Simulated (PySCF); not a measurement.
The vertical singlet excitations below were computed for one of the candidates. Method used: PySCF 2.14.0, density-fitted response routines, TDDFT CAM-B3LYP/def2-SVPD, vertical, gas phase, core orbitals frozen in the response. Geometries: GFN2-xTB, one conformer each.

```json
{"state": "S1", "E (eV)": "4.79", "f": "0.0022", "main configurations (H = HOMO, L = LUMO)": "H→L+1 (56%), H→L (32%), H→L+2 (8%)"}
{"state": "S2", "E (eV)": "5.22", "f": "0.0028", "main configurations (H = HOMO, L = LUMO)": "H→L (63%), H→L+1 (26%)"}
{"state": "S3", "E (eV)": "5.50", "f": "0.0003", "main configurations (H = HOMO, L = LUMO)": "H-1→L (75%), H-3→L (12%)"}
{"state": "S4", "E (eV)": "5.91", "f": "0.131", "main configurations (H = HOMO, L = LUMO)": "H-2→L (53%), H-3→L (25%), H-1→L (12%)"}
{"state": "S5", "E (eV)": "5.99", "f": "0.103", "main configurations (H = HOMO, L = LUMO)": "H-3→L (41%), H-2→L (38%), H-5→L (9%)"}
{"state": "S6", "E (eV)": "6.49", "f": "0.0035", "main configurations (H = HOMO, L = LUMO)": "H-5→L (62%), H-6→L (17%)"}
{"state": "S7", "E (eV)": "6.99", "f": "0.022", "main configurations (H = HOMO, L = LUMO)": "H-2→L+2 (30%), H-2→L+1 (29%), H-2→L+6 (9%)"}
{"state": "S8", "E (eV)": "7.08", "f": "0.244", "main configurations (H = HOMO, L = LUMO)": "H-1→L+1 (77%)"}
```

Triplets computed (Tamm–Dancoff): 3.54, 4.07, 4.72 eV.

Problem. Which candidate is it? All have the formula C5H7ClN2Si.
A. `n1n(ccc1)[Si@@H](C=C)Cl`
B. `C=Cc1cc(Cl)n([SiH3])n1`
C. `N#CC(C#N)[C@@H](Cl)C[SiH3]`
D. `C=NC[Si@H](Cl)/C=C\C#N`
E. `C=Nc1ccn([SiH2]Cl)c1`

Solution. D. Its S1 lies at 4.79 eV; the nearest of the others has S1 at 4.53 eV. S1 is HOMO→LUMO+1 (56%), HOMO→LUMO (32%), HOMO→LUMO+2 (8%). Löwdin shares by element: HOMO nitrogen 58% or more, carbon 25% or more, hydrogen 5% or more; LUMO carbon 64% or more, nitrogen 13% or more (atoms not listed hold the other 23%). At the same level the other candidates give, for their lowest levels:
- `C=C[Si@@H](Cl)n1cccn1`: 6.38 eV (f 0.111); 6.55 eV (f 0.021); 6.66 eV (f 0.021); 6.70 eV (f 0.035); 7.00 eV (f 0.268); T1 4.29 eV; HOMO -8.65, LUMO 0.27 eV
- `C=Cc1cc(Cl)n([SiH3])n1`: 5.79 eV (f 0.561); 5.95 eV (f 0.003); 6.30 eV (f 0.003); 6.40 eV (f 0.127); 6.50 eV (f 0.000); T1 3.57 eV; HOMO -8.03, LUMO 0.37 eV
- `N#CC(C#N)[C@@H](Cl)C[SiH3]`: 7.20 eV (f 0.000); 7.34 eV (f 0.004); 7.64 eV (f 0.004); 7.77 eV (f 0.001); 8.05 eV (f 0.002); T1 6.38 eV; HOMO -10.77, LUMO 0.14 eV
- `C=Nc1ccn([SiH2]Cl)c1`: 4.53 eV (f 0.027); 5.29 eV (f 0.319); 5.77 eV (f 0.100); 5.83 eV (f 0.015); 6.03 eV (f 0.016); T1 3.40 eV; HOMO -7.49, LUMO 0.32 eV

Shape of the structure used: `[CH2:1]=[N:2][CH2:3][Si@H:4]([Cl:5])/[CH:6]=[CH:7]\[C:8]#[N:9]`: C1–N2–C3–Si4 -114°, N2–C3–Si4–Cl5 178°, C3–Si4–C6–C7 45°.

Time and hardware: 5 timed runs behind this (TDDFT CAM-B3LYP/def2-SVPD; inputs of 16 atoms) took 2.1 to 2.7 min of wall time each (median 2.3 min), on one thread of Arm Neoverse N1. The hosts were shared with other jobs.
